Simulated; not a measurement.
One start relaxed at several levels (unnamed code in def2-TZVP; PBE unrestricted, r2SCAN unrestricted, B3LYP (VWN5) unrestricted, PBE0 unrestricted): [Al(Me)Cl]+, multiplicity 1.

```xyz
6

Al     0.1179    -0.8991     0.7587
C     -0.0805     0.6310    -0.4807
H     -0.9178     1.2276    -0.2040
H     -0.2771     0.2158    -1.5196
H      0.7828     1.2192    -0.5451
Cl     0.3747    -2.3944     1.9907
```
Charge +1, spin multiplicity 1.

Bonds are judged by distance (1.2 times the sum of covalent radii, 1.32 for bridging hydrogen, 1.5 where pieces are held stiffly; atoms across a flat four-ring of two O, N, S or halogen bridges, and doubly bridged s-block atoms, are not joined).

```csv
level,first stationary point,lowering from it (kcal/mol),final structure,point group,Al–C bonds (Å),Al–Cl bonds (Å),C–H bonds (Å),lowest mode (cm⁻¹),"rough cost (core-s, shared machine)"
PBE,minimum,0.0,"same bonds, linear",C3v,1.916,2.027,1.100,125,100
r2SCAN,minimum,0.0,"same bonds, linear",C3v,1.900,2.012,1.093,129,200
B3LYP (VWN5),minimum,0.0,"same bonds, linear",C3v,1.913,2.019,1.092,129,100
PBE0,minimum,0.0,"same bonds, linear",C3v,[?],[?],1.093,[?],100
```

Task: Estimate the withheld PBE0 entries.

Result: 
- PBE0, Al–C bonds (Å): 1.903
- PBE0, Al–Cl bonds (Å): 2.010
- PBE0, lowest mode (cm⁻¹): 132

No other multiplicity that converged ends lower. At the end point <S²> = 0.00.
